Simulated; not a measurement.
Results of a calculation; reference values are marked as such.
Pa LXIV, configuration [Ar] 3d10 (the NIST ground configuration). Level of theory: scalar-relativistic Kohn-Sham, LDA (Slater exchange, VWN5 correlation), spin-polarised, spherical densities, finite nucleus; Fermi nuclear charge, rms radius 5.6995 fm (a radial shooting solver on a logarithmic mesh with Libxc functionals).

Normalised radial functions P(r) = r R(r), r in bohr:

```
   r/bohr * 4s (the largest magnitude, 2.2, reaches the edge; | marks zero)
 0.001115                             |   *
 0.001585                             |    *
 0.002254                             |     *
 0.003205                             |      *
 0.004557                             |       *
 0.006479                             |       *
 0.009213                             |     *
   0.0131                             |  *
  0.01863                          *  |
  0.02649                    *        |
  0.03766                 *           |
  0.05355                      *      |
  0.07614                             |      *
   0.1083                             |                 *
    0.154                             |      *
   0.2189          *                  |
   0.3113  *                          |
   0.4426                 *           |
   0.6293                           * |
   0.8948                             *
```

4s (empty): eigenvalue -4510.5 eV, 3 radial nodes at r = 0.0157, 0.0648, 0.170 bohr, <r> = 0.288 bohr, 90 % of the charge inside 0.406 bohr.

The run behind this needed 0.14 s of wall time on one thread (processor not recorded).
